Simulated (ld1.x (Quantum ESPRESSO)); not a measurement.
Pseudopotential generation for At (Z = 85): TM, PBE, scalar-relativistic.

* Element: At
* Generator: ld1.x (Quantum ESPRESSO) 7.5
* Type: norm-conserving Troullier–Martins (Kleinman–Bylander form)
* Functional: PBE
* Relativity: scalar-relativistic
* Frozen core: [Kr] 4d10 4f14
* Valence charge: 25
* Reference configuration: 5s2 5p6 5d10 6s2 6p5
* Partial waves: 5s (bound): rc 1.00 bohr; 5p (bound): rc 1.25 bohr; 5d (bound): rc 1.10 bohr
* Local potential: all-electron potential smoothed inside 1.05 bohr (lloc = -2)
* Core correction: Bessel-smoothed model core inside 0.55 bohr

Occupied shells without a wave of their own: 6p, 6s. They enter only through the test configuration that unscreens the potential, and ld1.x also counts them in the model core charge.

Problem. Does the generator finish with these settings?

Solution. Yes, a potential is produced.

Problem. Estimate the cutoffs (Ry, on a coarse ladder) from which the occupation-weighted sum of valence levels, in a spherical-Bessel basis at the reference potential, stays within 10 and 1 mRy of its value at 400 Ry.

Solution. 200 Ry and 300 Ry.

Problem. What does a ghost test show?

Solution. No extra level below or beside the all-electron valence levels (s, p, d, f tested).

Problem. Tests: 5s2 5p6 5d10 6s2 6p4; 5s2 5p6 5d10 6s2 6p3; 5s2 5p6 5d10 6s2 6p2; 5s2 5p6 5d9 6s2 6p6; 5s2 5p6 5d10 6s1 6p5; 5s2 5p6 5d10 6s2 6p1; 5s2 5p6 5d10 6s1 6p6. Which has the largest error in its energy relative to the reference configuration, and how large is it?

Solution. 5s2 5p6 5d10 6s2 6p1, with -3917 meV (all-electron minus pseudo) on +93.93 eV.

ld1.x takes every shell without a wave as core, so the model core holds the 6p, 6s electrons as well and exchange and correlation see them twice. This cancels in the reference configuration, but the file is broken for other ones, and its errors say nothing about a proper core correction.

The run behind this took 1.5 s (wall time) on one thread (processor not recorded).
